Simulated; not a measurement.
Reactions of C₂H₅NO₂, SMILES `NC(=O)CO`.

Isolated molecules relaxed with PBE0-D4/def2-TZVP; ΔE leaves out vibrations. CBS: MP2 limit from def2 TZ/QZ plus the TZ coupled-cluster correction, frozen cores. This one scheme is used for every species, atoms too. DFT in def2-TZVPP. Open shells (•) are unrestricted, without spin–orbit coupling. Spin–orbit coupling would lower the free atoms: a little for C, O. One conformer a species, not always the lowest.

| reaction | CCSD(T)/CBS(def2) (eV) |
| --- | --- |
| `NC(=O)CO` → 2 C• + 5 H• + N• + 2 O• | 41.86 |
| `NC(=O)CO` + HCl → `NC(=O)CCl` + H₂O | -0.24 |
| `NC(=O)CO` + H₂ → `CC(N)=O` + H₂O | ? |
| `NC(=O)CO` + H₂S → `NC(=O)S` + CH₃OH | ? |
| `NC(=O)CO` + H₂ → `O=CCO` + NH₃ | 0.06 |
| `NC(=O)CO` + H₂S → `O=C(S)CO` + NH₃ | 0.31 |
| `NC(=O)CO` + `N[SiH3]` → `OCN[SiH3]` + `NC=O` | 0.38 |
| `NC(=O)CO` + `PS` → `OCSP` + `NC=O` | 0.31 |
| `NC(=O)CO` + CH₃NH₂ → `CNC(N)=O` + CH₃OH | ? |

**Question.** Fill in the missing values. (An estimate is asked.)

**Answer.** Computed: `NC(=O)CO` + H₂ → `CC(N)=O` + H₂O: -1.11 eV; `NC(=O)CO` + H₂S → `NC(=O)S` + CH₃OH: +0.25 eV; `NC(=O)CO` + CH₃NH₂ → `CNC(N)=O` + CH₃OH: -0.24 eV.

Largest T1 diagnostic: 0.016, for `NC=O`.

Wall times of runs on species here (2 to 11 atoms): PBE0-D4/def2-TZVPP single point (19 runs), 0.05 to 7 s each; PBE0-D4/def2-TZVP vibrational analysis (17 runs), 0.15 s to 4.5 min each. They ran on 2 to 4 threads of various AMD EPYC, Arm Neoverse and Intel Xeon processors (where recorded). Some hosts were shared with other jobs. The program was a development build.
